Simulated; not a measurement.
The plutonium ion Pu57+, 37 electrons, occupied as [Kr] 4d1 (the NIST ground configuration). Calculated with a radial shooting solver on a logarithmic mesh with Libxc functionals: non-relativistic Kohn-Sham, TPSS, spin-polarised, spherical densities, point nucleus; open shells are filled with parallel spins first (spin-orbit coupling, left out, can overturn this in heavy ions); meta-GGA in the generalised Kohn-Sham scheme; relativity is left out, which matters for an element this heavy.

Normalised radial functions P(r) = r R(r), r in bohr:

| r | 3d up | 4d down |
|---|---|---|
| 0.001097 | 0.0001 | 0.0000 |
| 0.00156 | 0.0002 | 0.0001 |
| 0.002236 | 0.0005 | 0.0003 |
| 0.003205 | 0.0015 | 0.0010 |
| 0.004593 | 0.0042 | 0.0028 |
| 0.006531 | 0.0113 | 0.0075 |
| 0.009362 | 0.0305 | 0.0202 |
| 0.01342 | 0.0793 | 0.0526 |
| 0.01923 | 0.1960 | 0.1293 |
| 0.02735 | 0.4424 | 0.2896 |
| 0.0392 | 0.9204 | 0.5911 |
| 0.05618 | 1.6643 | 1.0218 |
| 0.08053 | 2.4825 | 1.3558 |
| 0.1145 | 2.8453 | 1.0784 |
| 0.1641 | 2.2863 | -0.2120 |
| 0.2352 | 1.1154 | -1.7729 |
| 0.3372 | 0.2714 | -1.9710 |
| 0.4794 | 0.0262 | -0.8847 |
| 0.6872 | 0.0006 | -0.1330 |
| 0.985 | 0.0000 | -0.0046 |

3d up: eigenvalue -6896.4 eV, 0 radial nodes, <r> = 0.134 bohr, 90 % of the charge inside 0.205 bohr. 4d down (empty): eigenvalue -3425.1 eV, 1 radial node at r = 0.157 bohr, <r> = 0.298 bohr, 90 % of the charge inside 0.432 bohr.

Timing: the run behind this took 0.13 s on one thread (processor not recorded).
